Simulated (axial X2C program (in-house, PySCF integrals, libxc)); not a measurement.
## FmNC: a free-ion multiplet in an axial field

Calculated with an in-house all-electron X2C program for linear molecules (integrals from PySCF): two-component X2C with atomic mean-field Coulomb and Gaunt terms, basis Fm dyall-v3z, N dyall-av3z, C dyall-v3z (cores contracted in-house). Orbitals come from Hartree–Fock averaged over the configuration Fm f11 s2; CI then distributes these electrons over the f, s shells of Fm.

Fm–N–C held linear, bonds 2.237 and 1.170 Å (the second held).

Question: Which level do Hund's rules give for f11, how many Ω levels does it split into, and what is its Landé factor?

Answer: S = 3/2, L = 6, J = 15/2 (4I15/2). It gives Ω = 1/2 to 15/2, 8 levels. gJ = 3/2 + [S(S+1) − L(L+1)]/[2J(J+1)] = 1.200, so g∥ = 2gJΩ.

The computed levels compare thus:

```
   Ω  energy (cm⁻¹)  g∥ computed   2gJΩ
 1/2              0         1.20   1.20
 3/2             63         3.59   3.60
11/2            109        13.08  13.20
 5/2            151         5.96   6.00
13/2            173        15.50  15.60
 9/2            180        10.68  10.80
 7/2            205         8.32   8.40
15/2            814        17.84  18.00
```

The 8 lowest levels are just these Ω; they span 814 cm⁻¹, the lowest has Ω = 1/2, and the next level lies at 11091 cm⁻¹. Departures of g∥ from 2gJΩ come from intermediate coupling and from mixing with the higher-lying level J − 1 of the term. The computed g∥ is the magnitude of 2⟨Lz + ge Sz⟩.

Dynamic correlation is missing, so gaps between terms are too wide and other configurations may lie lower; the lowest level listed is that of this model, not necessarily the ground state. At most 4 roots were kept for each Ω > 0 (twice that for Ω = 0) within 2.2 eV of the lowest, so higher up levels can be missing between those listed; levels with Ω > 0 are doubly degenerate and listed once, Ω = 0 levels singly. Along the bond the averaged SCF switches between close solutions, so this one may not be the lowest. The molecule was held linear; bending was not examined.

Cost: the calculation behind this (3 atoms in its input) needed 4.4 s on one thread of Arm Neoverse V2. The host was shared, so the time is rough.
